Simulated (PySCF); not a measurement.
A series of related molecules.

All values: wB97X-D/def2-SVPD (PySCF) at GFN2-xTB geometries, gas phase, one conformer each. Core orbitals are frozen in the response; Δα² is half the sum of the squared differences of the principal polarisabilities.

(1) Rank by mean static polarisability, lowest first.
A. `F[Si](F)(F)[SiH2]P`
B. `P[SiH]([Si](F)(F)F)P`
C. `CC[Si@H](P)[Si](F)(F)F`
D. `C#C[Si@H](P)[Si](F)(F)F`
E. `CC#C[Si@@H]([Si](F)(F)F)P`
F. `F[Si](F)(F)[Si@@H](P)C[SiH3]`

(2) Rank by polarisability anisotropy Δα, lowest first.
A. `[F:1][Si:2]([F:3])([F:4])[SiH2:5][PH2:6]` with Si2–Si5–P6–H -46° and 47°
B. `[CH2:1]=[CH:2][Si@H:3]([PH2:4])[Si:5]([F:6])([F:7])[F:8]` with C1–C2–Si3–P4 122°, C2–Si3–P4–H -170° and -77°
C. `[F:1][Si:2]([F:3])([F:4])[Si@@H:5]([PH2:6])[CH2:7][SiH3:8]` with Si2–Si5–P6–H -48° and 44°, Si2–Si5–C7–Si8 64°
D. `[CH3:1][C:2]#[C:3][Si@H:4]([PH2:5])[Si:6]([F:7])([F:8])[F:9]` with C3–Si4–P5–H 42° and -51°
E. `[CH3:1][CH2:2][Si@H:3]([PH2:4])[Si:5]([F:6])([F:7])[F:8]` with C1–C2–Si3–P4 -48°, C2–Si3–P4–H -161° and -69°

(3) Rank by HOMO–LUMO gap, lowest first.
A. `F[Si](F)(F)[Si@@H](P)C[SiH3]`
B. `F[Si](F)(F)[SiH2]P`
C. `C#C[Si@H](P)[Si](F)(F)F`

Answers

(1) A (11.61 Å³), D (14.53 Å³), C (15.05 Å³), B (15.66 Å³), E (16.82 Å³), F (17.32 Å³).

(2) E (3.90 Å³), A (4.15 Å³), B (4.76 Å³), C (5.72 Å³), D (6.78 Å³).

(3) C (10.18 eV), A (10.37 eV), B (10.52 eV).

All values together:

| SMILES | change | formula | μ (D) | HOMO (eV) | LUMO (eV) | α (Å³) | Δα (Å³) | electrons | α per electron (Å³) |
| --- | --- | --- | --- | --- | --- | --- | --- | --- | --- |
| F[Si](F)(F)[SiH2]P | parent | F3H4PSi2 | 2.76 | -9.94 | 0.57 | 11.61 | 4.15 | 74 | 0.157 |
| C=C[Si@H](P)[Si](F)(F)F | H on Si replaced by vinyl | C2H6F3PSi2 | 3.02 | -9.73 | 0.52 | 15.02 | 4.76 | 88 | 0.171 |
| CC[Si@H](P)[Si](F)(F)F | H on Si replaced by C2H5 | C2H8F3PSi2 | 3.41 | -9.73 | 0.75 | 15.05 | 3.90 | 90 | 0.167 |
| F[Si@H](P)[Si](F)(F)F | H on Si replaced by F | F4H3PSi2 | 3.07 | -10.24 | 0.00 | 11.20 | 4.03 | 82 | 0.137 |
| F[Si](F)(F)[SiH](P)P | H on Si replaced by PH2 | F3H5P2Si2 | 3.06 | -9.70 | 0.48 | 15.66 | 4.60 | 90 | 0.174 |
| C#C[Si@H](P)[Si](F)(F)F | H on Si replaced by ethynyl | C2H4F3PSi2 | 3.83 | -9.81 | 0.37 | 14.53 | 4.56 | 86 | 0.169 |
| CC#C[Si@H](P)[Si](F)(F)F | H on Si replaced by propynyl | C3H6F3PSi2 | 4.76 | -9.47 | 0.60 | 16.82 | 6.78 | 94 | 0.179 |
| F[Si](F)(F)[Si@@H](P)C[SiH3] | H on Si replaced by CH2SiH3 | CH8F3PSi3 | 3.20 | -9.78 | 0.60 | 17.32 | 5.72 | 98 | 0.177 |

Conformers: `[F:1][Si:2]([F:3])([F:4])[SiH2:5][PH2:6]` with Si2–Si5–P6–H -46° and 47°; `[CH2:1]=[CH:2][Si@H:3]([PH2:4])[Si:5]([F:6])([F:7])[F:8]` with C1–C2–Si3–P4 122°, C2–Si3–P4–H -170° and -77°; `[CH3:1][CH2:2][Si@H:3]([PH2:4])[Si:5]([F:6])([F:7])[F:8]` with C1–C2–Si3–P4 -48°, C2–Si3–P4–H -161° and -69°; `[F:1][Si@H:2]([PH2:3])[Si:4]([F:5])([F:6])[F:7]` with F1–Si2–P3–H -137° and 130°; `[F:1][Si:2]([F:3])([F:4])[SiH:5]([PH2:6])[PH2:7]` with Si2–Si5–P6–H -52° and 40°, Si2–Si5–P7–H 76° and 169°; `[CH:1]#[C:2][Si@H:3]([PH2:4])[Si:5]([F:6])([F:7])[F:8]` with C2–Si3–P4–H -51° and 42°; `[CH3:1][C:2]#[C:3][Si@H:4]([PH2:5])[Si:6]([F:7])([F:8])[F:9]` with C3–Si4–P5–H 42° and -51°; `[F:1][Si:2]([F:3])([F:4])[Si@@H:5]([PH2:6])[CH2:7][SiH3:8]` with Si2–Si5–P6–H -48° and 44°, Si2–Si5–C7–Si8 64°.

Q: Give the shifts from the parent, `F[Si](F)(F)[SiH2]P`.

A: 
```
                      SMILES  change in μ (D)  change in HOMO (eV)  change in LUMO (eV)  change in mean α (Å³)
     C=C[Si@H](P)[Si](F)(F)F            +0.26                +0.21                -0.05                  +3.41
      CC[Si@H](P)[Si](F)(F)F            +0.65                +0.21                +0.18                  +3.44
       F[Si@H](P)[Si](F)(F)F            +0.31                -0.30                -0.57                  -0.41
        F[Si](F)(F)[SiH](P)P            +0.30                +0.24                -0.09                  +4.05
     C#C[Si@H](P)[Si](F)(F)F            +1.07                +0.13                -0.20                  +2.92
    CC#C[Si@H](P)[Si](F)(F)F            +2.00                +0.47                +0.03                  +5.21
F[Si](F)(F)[Si@@H](P)C[SiH3]            +0.44                +0.16                +0.03                  +5.71
```

Q: How closely does the mean polarisability follow the number of electrons in this set?

A: The correlation coefficient is 0.93; α per electron runs from 0.137 to 0.179 Å³.

Timing: 8 timed runs behind this (TDDFT wB97X-D/def2-SVPD; inputs of 10 to 16 atoms) took 45 s to 2.2 min of wall time each (median 89 s), on one thread of Arm Neoverse N1 or Intel Xeon at 2.7 GHz. The hosts were shared, so the times are rough.
